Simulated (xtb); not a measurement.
The xtb input:
```
$ xtb mol.xyz --gfn 2 --opt vtight --json

# file mol.xyz
2

I      1.31760294     0.00195027    -0.01934667
I     -1.32427022    -0.02517515    -0.04316041
```

Q: Give the total energy at the end of the optimisation at the level xtb with GFN2-xTB.

A: -7.652431 Ha

Q: Predict the dipole moment from GFN2-xTB.

A: 0.00 D
